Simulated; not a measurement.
One start relaxed at several levels (unnamed code in def2-TZVP; the program runs unrestricted): [C3H9OSi]+, multiplicity 3.

```xyz
14

C      2.2921    -0.8206     0.2261
O      1.1594     0.0763     0.2091
Si    -0.4102     0.2197    -0.0425
C     -0.9051     2.0032     0.4190
C     -1.5244    -1.1769    -0.6123
H      1.9992    -1.7501    -0.2575
H      2.6554    -0.9003     1.2267
H      3.0154    -0.3349    -0.4373
H     -1.5900     2.3902    -0.2845
H     -1.3944     2.0119     1.4125
H     -0.0160     2.6473     0.4262
H     -2.1280    -1.5018     0.1730
H     -0.9757    -2.0318    -1.0415
H     -2.1777    -0.8321    -1.4169
```
Charge +1, spin multiplicity 3.

Bonds are judged by distance (1.2 times the sum of covalent radii, 1.32 for bridging hydrogen, 1.5 where pieces are held stiffly; atoms across a flat four-ring of two O, N, S or halogen bridges, and doubly bridged s-block atoms, are not joined).

The multiplicity alone is fixed; the levels may sit in different spatial states.

```tsv
level	first stationary point	lowering from it (kcal/mol)	final structure	point group	C–O bonds (Å)	C–Si bonds (Å)	O–Si bonds (Å)	lowest mode (cm⁻¹)	rough cost (core-s, shared machine)
PBE	minimum	0.0	same bonds	Cs	1.416	1.945	1.677	81	900
r2SCAN	minimum	0.0	same bonds	Cs	1.419	1.946 to 1.947	1.646	69	1000
B3LYP (VWN5)	minimum	0.0	same bonds	Cs	1.432	1.996	1.623	60	1000
PBE0	minimum	0.0	same bonds	Cs	1.418	1.972 to 1.974	1.618	53	1000
```

PBE: At this level the state lies 69.9 kcal/mol above the end found at multiplicity 1.
PBE: At the end point <S²> = 2.00.
r2SCAN: At this level the state lies 71.4 kcal/mol above the end found at multiplicity 1.
r2SCAN, B3LYP (VWN5), PBE0: At the end point <S²> = 2.01.
B3LYP (VWN5): At this level the state lies 76.1 kcal/mol above the end found at multiplicity 1.
PBE0: At this level the state lies 76.8 kcal/mol above the end found at multiplicity 1.
